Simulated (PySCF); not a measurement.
Isomers of C3H12AlAs and their computed core-level spectra.

Method: delta-SCF UKS SCAN, pcX-2 on the ionised atom, pcseg-1 elsewhere, spin-free X2C (PySCF 2.14.0). Geometries: PBE0-D3(BJ)/def2-SVP; isolated species, one conformer each.

Line lists (1s up to Mg, 2p3/2 beyond, nothing for Al or As; areas count atoms within a level, one atom standing for each set equivalent by bonding):
1. C 1s: 289.04 (area 1), 290.17 (area 1), 290.34 (area 1) eV
2. C 1s: 289.14 (area 1), 290.14 (area 2) eV
3. C 1s: 291.02 (area 2), 291.25 (area 1) eV

Structures:
A. `CC(C)[AsH2+][AlH3-]`
B. `[AsH3+][AlH2-][CH](C)C`
C. `CC[CH2][AlH2-][AsH3+]`

Match each list to its structure.

- 1 = C: no other candidate has these counts of sites. C 1s: 289.04 chain CH2 carbon, 290.17 chain CH2 carbon, 290.34 methyl carbon.
- 2 = B: another candidate has the same counts of sites, so positions decide. C 1s: 289.14 sp3 CH carbon, 290.14 methyl carbon (×2).
- 3 = A: another candidate has the same counts of sites, so positions decide. C 1s: 291.02 methyl carbon (×2), 291.25 sp3 CH carbon.

Timing: 3 timed runs behind this (inputs of 17 atoms) took 45 to 84 s of wall time each, on one thread of Arm Neoverse N1 or Arm Neoverse V2 (where recorded). Some hosts were shared, so the times are rough.
